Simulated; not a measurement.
Reactions of C4H11GaO, SMILES `C[C](C)([GaH2])CO`.

Calculated with an electronic-structure code (gas phase, PBE0-D4/def2-TZVP geometries, no zero-point term in ΔE). CCSD(T)/CBS adds triple-zeta CCSD(T) − MP2 to the extrapolated MP2 energy (def2 sets, frozen cores). This one scheme is used for every species, atoms too. Functionals use def2-TZVPP. Open shells (•) are unrestricted, without spin–orbit coupling. Spin–orbit coupling would lower the free atoms: a little for C, O; clearly for Ga. For Ga, Ge, Se outer-core shells are correlated without core-valence functions, so the limit isn't a true one: a few kJ/mol of doubt a bond, and 10 to 20 or more in all where bonds break to atoms. Scalar relativity is left out up to krypton. Each species was taken in one conformer, which may not be the lowest. Close contacts that the SMILES don't draw, and that count in the energies: O···Ga 2.22 Å in `C[C](C)([GaH2])CO`; Ga···O 2.21 Å in `OB[NH][GaH2]`.

| reaction | CCSD/CBS(def2) (eV) | PBE-D4 (eV) | B2PLYP (eV) | CCSD(T)/CBS(def2) (eV) |
| --- | --- | --- | --- | --- |
| `C[C](C)([GaH2])CO` + `[SiH3][GeH3]` → `O[CH2][GeH2][SiH3]` + `C[CH](C)[GaH2]` | 0.37 | 0.35 | 0.33 | 0.40 |
| `C[C](C)([GaH2])CO` → 4 C• + Ga• + 11 H• + O• | 63.73 | 65.39 | 63.64 | 64.57 |
| `C[C](C)([GaH2])CO` + `C[SeH]` → `[GaH2][SeH]` + `CC(C)(C)CO` | -1.37 | -1.33 | -1.37 | -1.34 |
| `C[C](C)([GaH2])CO` + `NBO` → `OB[NH][GaH2]` + `CC(C)CO` | -0.39 | -0.28 | -0.42 | -0.36 |
| `C[C](C)([GaH2])CO` → `[GaH3-][O+]1CCCC1` | 0.30 | 0.29 | 0.25 | 0.32 |
| `C[C](C)([GaH2])CO` + CH₄ → `CC(C)(C)CO` + `[GaH3]` | 0.48 | 0.51 | 0.46 | 0.52 |

Largest T1 diagnostic: 0.013, for `OB[NH][GaH2]`.

Wall-clock times of runs on species here (4 to 18 atoms): PBE-D4/def2-TZVPP single point (13 runs), 0.3 to 14 s each on 2 to 4 threads, plus one NVIDIA H100 GPU for 3 of the runs; PBE0-D4/def2-TZVP vibrational analysis (8 runs), 1.7 s to 2.5 min each on 2 to 4 threads. They ran on various AMD EPYC, Arm Neoverse and Intel Xeon processors (where recorded). Some hosts and some GPUs were shared with other jobs. The program was a development build.
